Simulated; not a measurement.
The curium ion Cm2+, 94 electrons, occupied as [Rn] 5f8 (the NIST ground configuration). Calculated with a radial shooting solver on a logarithmic mesh with Libxc functionals: scalar-relativistic Kohn-Sham, r2SCAN, spin-polarised, spherical densities, finite nucleus; open shells are filled with parallel spins first (spin-orbit coupling, left out, can overturn this in heavy ions); meta-GGA in the generalised Kohn-Sham scheme; Fermi nuclear charge, rms radius 5.8153 fm.

Normalised radial functions P(r) = r R(r), r in bohr:

| r | 6s up |
|---|---|
| 0.001961 | 0.1109 |
| 0.002637 | 0.1251 |
| 0.003545 | 0.1360 |
| 0.004729 | 0.1397 |
| 0.006358 | 0.1314 |
| 0.008548 | 0.1043 |
| 0.01149 | 0.0529 |
| 0.01533 | -0.0213 |
| 0.02061 | -0.1122 |
| 0.02771 | -0.1884 |
| 0.03725 | -0.2011 |
| 0.04968 | -0.1075 |
| 0.0668 | 0.0897 |
| 0.08981 | 0.2697 |
| 0.1207 | 0.2328 |
| 0.161 | -0.0752 |
| 0.2165 | -0.3855 |
| 0.2911 | -0.2388 |
| 0.3883 | 0.3054 |
| 0.522 | 0.5773 |
| 0.7018 | 0.0682 |
| 0.9436 | -0.7368 |
| 1.258 | -1.0408 |
| 1.692 | -0.7606 |
| 2.275 | -0.3317 |
| 3.058 | -0.0834 |
| 4.079 | -0.0114 |
| 5.484 | -0.0006 |

6s up: eigenvalue -68.974 eV, 5 radial nodes at r = 0.0142, 0.0591, 0.152, 0.333, 0.719 bohr, <r> = 1.36 bohr, 90 % of the charge inside 1.93 bohr.

Run time: the calculation behind this took 0.37 s on one thread (processor not recorded).
